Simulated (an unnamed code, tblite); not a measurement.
Forces on C₁₀H₂₈Si₁₁, a nanocrystal cut from wurtzite SiC (hydrogen-capped) at its PBE-D4/def2-SVP geometry. The state is a singlet with charge 0.

The xTB rows come from tblite. Single mean-field runs in def2-TZVP are fitted with def2-universal-jkfit.

GFN2-xTB (tblite), largest force 0.81 eV/Å:

```xyz
49
positions Å, forces eV/Å
Si   -0.724    1.210    3.517   -0.088    0.110    0.396
C    -0.885   -0.441    2.582   -0.281   -0.473    0.522
Si   -3.194    0.540   -0.098   -0.348    0.282    0.176
C    -3.359   -1.158   -0.944   -0.598   -0.265    0.002
Si   -1.206    2.726    0.843   -0.235    0.449   -0.108
C    -0.023    2.508    2.312    0.012    0.354    0.274
C    -1.366    1.070   -0.081   -0.130    0.112   -0.039
Si   -0.304   -0.264    0.788    0.060    0.023   -0.180
Si   -1.681   -1.750   -1.593    0.095   -0.455   -0.285
C    -0.467   -1.925   -0.146   -0.243   -0.488    0.384
Si    1.690    1.960    1.704    0.431    0.273    0.089
C     1.523    0.305    0.778    0.165    0.033    0.049
Si    2.616   -0.999    1.630    0.292    0.112    0.366
Si    1.238   -2.523   -0.725   -0.130   -0.394   -0.353
C     2.394   -2.682    0.769    0.312   -0.506    0.273
Si   -0.781    1.236   -1.892   -0.355    0.141   -0.190
C    -0.944   -0.457   -2.776   -0.259    0.103   -0.403
C     1.034    1.775   -1.895    0.284    0.675   -0.350
Si    2.104    0.472   -1.033    0.420   -0.065    0.040
Si    0.734   -1.069   -3.418    0.111   -0.165   -0.519
C     1.902   -1.211   -1.929    0.442   -0.083   -0.194
H    -2.069    1.665    4.023    0.459   -0.174   -0.128
H     0.202    1.063    4.696   -0.348    0.041   -0.367
H    -1.941   -0.783    2.593    0.686    0.150    0.083
H    -0.281   -1.224    3.087   -0.472    0.458   -0.261
H    -3.724    0.482    1.313    0.105    0.000   -0.486
H    -3.996    1.579   -0.841    0.224   -0.386    0.257
H    -3.756   -1.907   -0.227    0.165    0.504   -0.513
H    -4.085   -1.097   -1.783    0.421   -0.080    0.614
H    -2.562    3.171    1.340    0.484   -0.060   -0.156
H    -0.697    3.811   -0.076   -0.208   -0.292    0.348
H     0.077    3.482    2.841   -0.068   -0.613   -0.318
H    -1.837   -3.071   -2.307   -0.003    0.310    0.186
H    -0.878   -2.677    0.566    0.238    0.418   -0.429
H     2.623    1.799    2.881   -0.299    0.147   -0.389
H     2.287    3.020    0.810   -0.161   -0.305    0.363
H     2.251   -1.100    3.091    0.172   -0.018   -0.466
H     4.055   -0.554    1.553   -0.472   -0.202    0.051
H     1.114   -3.853   -1.429    0.049    0.296    0.201
H     1.970   -3.424    1.479    0.375    0.448   -0.451
H     3.379   -3.076    0.439   -0.657    0.206    0.292
H    -1.651    2.249   -2.597    0.220   -0.188    0.114
H    -1.633   -0.342   -3.641    0.444   -0.061    0.522
H     1.141    2.754   -1.382   -0.051   -0.635   -0.397
H     1.382    1.916   -2.941   -0.221   -0.028    0.717
H     3.560    0.868   -1.047   -0.304   -0.049   -0.042
H     0.578   -2.412   -4.089    0.066    0.476    0.201
H     1.293   -0.121   -4.451   -0.183   -0.354    0.300
H     2.900   -1.543   -2.293   -0.619    0.220    0.206
```

HF/def2-TZVP (unnamed code), largest force 0.89 eV/Å:

```
Si -0.082 0.136 0.397
C -0.195 -0.485 0.224
Si -0.327 0.184 0.081
C -0.444 -0.302 -0.070
Si -0.161 0.344 0.018
C 0.034 0.297 0.149
C -0.092 0.022 -0.045
Si -0.035 -0.040 0.083
Si -0.153 -0.247 -0.110
C -0.140 -0.293 0.209
Si 0.265 0.232 0.145
C 0.100 -0.028 0.011
Si 0.280 0.023 0.261
Si 0.054 -0.302 -0.049
C 0.220 -0.478 0.128
Si -0.207 0.246 -0.213
C -0.206 -0.003 -0.330
C 0.204 0.502 -0.239
Si 0.372 0.093 -0.040
Si 0.093 -0.070 -0.373
C 0.318 -0.141 -0.174
H 0.485 -0.174 -0.148
H -0.357 0.049 -0.398
H 0.802 0.239 0.052
H -0.499 0.584 -0.335
H 0.159 0.017 -0.545
H 0.257 -0.389 0.267
H 0.260 0.542 -0.516
H 0.502 -0.040 0.620
H 0.501 -0.135 -0.191
H -0.222 -0.383 0.361
H -0.074 -0.691 -0.366
H 0.031 0.456 0.252
H 0.288 0.511 -0.512
H -0.328 0.085 -0.438
H -0.199 -0.389 0.368
H 0.171 0.013 -0.541
H -0.501 -0.188 0.042
H 0.057 0.450 0.259
H 0.325 0.524 -0.497
H -0.701 0.280 0.261
H 0.330 -0.361 0.228
H 0.495 -0.077 0.602
H -0.068 -0.763 -0.452
H -0.253 -0.079 0.781
H -0.521 -0.135 -0.025
H 0.066 0.492 0.215
H -0.201 -0.368 0.348
H -0.704 0.240 0.246
```

r2SCAN-D4/def2-TZVP (unnamed code), largest force 0.49 eV/Å:

```
Si 0.022 0.025 -0.053
C -0.061 -0.150 0.071
Si 0.052 0.007 -0.039
C -0.151 -0.102 -0.023
Si 0.014 -0.075 0.031
C 0.011 0.107 0.060
C -0.033 0.030 -0.010
Si 0.004 0.032 0.015
Si 0.028 0.071 0.029
C -0.040 -0.093 0.052
Si -0.060 -0.055 0.009
C 0.043 0.010 0.012
Si -0.015 0.024 -0.059
Si -0.003 0.079 0.019
C 0.075 -0.162 0.044
Si 0.001 -0.034 0.032
C -0.066 -0.007 -0.109
C 0.062 0.149 -0.077
Si -0.032 -0.025 0.022
Si -0.019 0.009 0.071
C 0.101 -0.051 -0.060
H 0.289 -0.100 -0.106
H -0.202 0.031 -0.251
H 0.463 0.145 0.011
H -0.275 0.341 -0.208
H 0.116 0.016 -0.303
H 0.171 -0.225 0.160
H 0.166 0.330 -0.318
H 0.314 -0.027 0.380
H 0.283 -0.098 -0.110
H -0.109 -0.233 0.191
H -0.042 -0.402 -0.217
H 0.031 0.268 0.145
H 0.164 0.296 -0.287
H -0.194 0.028 -0.252
H -0.125 -0.228 0.187
H 0.078 0.026 -0.314
H -0.309 -0.098 0.017
H 0.026 0.269 0.144
H 0.194 0.322 -0.310
H -0.435 0.172 0.157
H 0.178 -0.209 0.141
H 0.288 -0.051 0.359
H -0.049 -0.436 -0.225
H -0.154 -0.064 0.459
H -0.297 -0.084 0.000
H 0.035 0.290 0.142
H -0.119 -0.205 0.219
H -0.417 0.136 0.150
```

Cost (inputs of 49 atoms), wall time on AMD EPYC 7R13: r2SCAN-D4/def2-TZVP single point in the unnamed code, 12 s on one NVIDIA H100 GPU, with 2 threads. The times give a sense of scale. The hosts and some GPUs were shared, and the unnamed code was a development build.
